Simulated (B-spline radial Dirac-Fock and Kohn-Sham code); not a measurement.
# Fm³⁺: non-radiative channels of the N3 vacancy

System: Fm³⁺ in the configuration [Rn] 5f11, inside a Watson sphere of charge -3 and radius 2.4 Å (a model of the Madelung potential; inside it an electron's potential energy is raised by 18.0 eV).

Input of the calculation (task.json; shells as n, l, electrons):

```json
{"items": [{
  "Z": 100,
  "q": 3,
  "cfg": [[1, 0, 2], [2, 0, 2], [2, 1, 6], [3, 0, 2], [3, 1, 6], [3, 2, 10], [4, 0, 2], [4, 1, 6], [4, 2, 10], [4, 3, 14], [5, 0, 2], [5, 1, 6], [5, 2, 10], [5, 3, 11], [6, 0, 2], [6, 1, 6]],
  "A": 257,
  "rrms": 5.8852,
  "watson": [-3, 2.4],
  "do": ["binding", "quiet", "decay"],
  "holes": ["K", "L1", "L2", "L3", "M1", "M2", "M3", "M4", "M5", "N1", "N2", "N3", "N4", "N5", "N6", "N7"]
}]}
```

Launch: `python xray_run.py task.json out`

Model: a relativistic independent-particle model: LDA orbitals of the hole state, radiative multipoles to third order, Auger rates from the Coulomb interaction with a continuum orbital, Dirac-Fock energies. Program: a radial finite-basis atomic code. Kinetic energies are configuration averages from the vacuum level; the two-hole energies are estimated from single-hole states.

```tsv
transition	kinetic energy (eV)	width (meV)	share (%)
N3-N5O3	57.59	1410	15.0
N3-N4O4	117.2	210	2.2
N3-N4O5	131.4	308	3.3
N3-N5O4	183.1	1310	14.0
N3-N5O5	198.4	1560	16.6
N3-N5P1	281.5	251	2.7
N3-N7O1	–	273	2.9
N3-N5P2	310.2	232	2.5
N3-N6O3	–	549	5.8
N3-N7O3	–	665	7.1
```

A dash stands for an energy that rests on an unreliable hole state.

Coster-Kronig rates are the weakest part of this model and often come out 1.5 to 2.5 times too large. The listed channels hold 72 % of the non-radiative rate. Summed by principal shells, of 9.39 eV in all: NNO 80.3 %, NNP 11.0 %, NOO 6.9 %, NOP 1.1 %, NNN 0.7 %.
